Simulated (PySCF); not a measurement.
**Calibrating a computed vertical ionisation energy**

These are calculated values, ωB97X-D3(BJ)/ma-def2-TZVP in PySCF (grid level 2) at geometries from PBE0-D3(BJ)/def2-SVP. ωB97X-D3(BJ) is ωB97X-V with D3(BJ) in place of VV10.

```csv
molecule,computed / eV,measured / eV
"1,1-dimethylsiletane, `C[Si]1(C)CCC1` (C5H12Si)",9.49,9.40
`[SiH3]C#C[SiH3]` (C2H6Si2),10.39,10.46
`C[Si](C)(C)C` (C4H12Si),10.53,10.40
"dimethylsilane, `C[SiH2]C` (C2H8Si)",11.19,11.20
"trimethylsilane, `C[SiH](C)C` (C3H10Si)",11.19,10.80
`ClCl` (Cl2),11.77,11.54
`[SiH3]Cl` (ClH3Si),11.80,?
"trichlorogallium, `[Cl][Ga]([Cl])[Cl]` (Cl3Ga)",12.19,11.96
`FCl` (ClF),12.89,12.77
```

**Question.** Fit a straight line to the complete rows and predict the measured value of chlorosilane, `[SiH3]Cl` (ClH3Si).

**Answer.** measured = 0.365 + 0.9551·computed (8 points, rms 0.13 eV, correlation 0.991). At 11.80 this gives 11.64 eV; the measured value is 11.61 eV, so the fit is off by 0.03.

Measured values: NIST Chemistry WebBook, evaluated or the median of agreeing entries.

(chlorosilane) Structures, frequencies and single points took 69 s of wall time on 1 thread of Intel Xeon Platinum 8488C (shared host), launched as `OMP_NUM_THREADS=1 python redox_run.py task.json out`.
